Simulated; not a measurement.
The numbers below are computed, except where a source is named.
Problem. Lr3+, configuration [Rn] 5f14. Level of theory: Dirac Kohn-Sham, LDA (Slater exchange, Perdew-Wang correlation), spin-unpolarised, spherical densities, finite nucleus; Fermi nuclear charge, rms radius 5.95 fm (estimated from 0.836 A^(1/3) + 0.57 fm) (a radial shooting solver on a logarithmic mesh with Libxc functionals). Some entries of the table are withheld. Estimate them.

orbital,occ.,eigenvalue (eV),<r^2> (bohr^2),<1/r> (bohr^-1)
1s1/2,2,-153168.6,0.0001873,152.4
2s1/2,2,-29944.76,0.002703,39.68
2p1/2,2,-29056.12,0.001801,39.85
2p3/2,4,-22233.23,0.002953,26.01
3s1/2,2,-7838.227,0.01762,14.20
3p1/2,2,-7416.501,0.01558,14.16
3p3/2,4,-5798.941,0.02158,10.47
3d3/2,4,-5133.290,0.01595,10.38
3d5/2,6,-4829.847,0.01751,9.734
4s1/2,2,-2139.667,0.07995,6.089
4p1/2,2,-1940.199,(1),5.993
4p3/2,4,-1495.062,(2),4.728
4d3/2,4,-1180.248,0.1001,4.560
4d5/2,6,-1102.668,0.1077,4.332
4f5/2,6,-687.4203,(3),4.103
4f7/2,8,-665.4861,(4),4.017
5s1/2,2,-520.5097,0.3213,2.786
5p1/2,2,-436.0351,0.3395,2.677
5p3/2,4,-317.0350,0.4501,2.185
5d3/2,4,-193.4729,0.5359,(5)
5d5/2,6,-176.0697,0.5807,(6)
6s1/2,2,-96.3151,1.541,(7)
6p1/2,2,-70.4202,1.885,1.035
6p3/2,4,-51.5947,2.733,0.8265
5f5/2,6,-38.9706,1.136,1.372
5f7/2,8,-36.2930,1.218,1.328

Solution. 
(1) 4p1/2 <r^2> (bohr^2): 0.07841
(2) 4p3/2 <r^2> (bohr^2): 0.1037
(3) 4f5/2 <r^2> (bohr^2): 0.09576
(4) 4f7/2 <r^2> (bohr^2): 0.09918
(5) 5d3/2 <1/r> (bohr^-1): 1.967
(6) 5d5/2 <1/r> (bohr^-1): 1.872
(7) 6s1/2 <1/r> (bohr^-1): 1.157

Time and hardware: the calculation behind this took 0.21 s of wall time on one thread (processor not recorded).
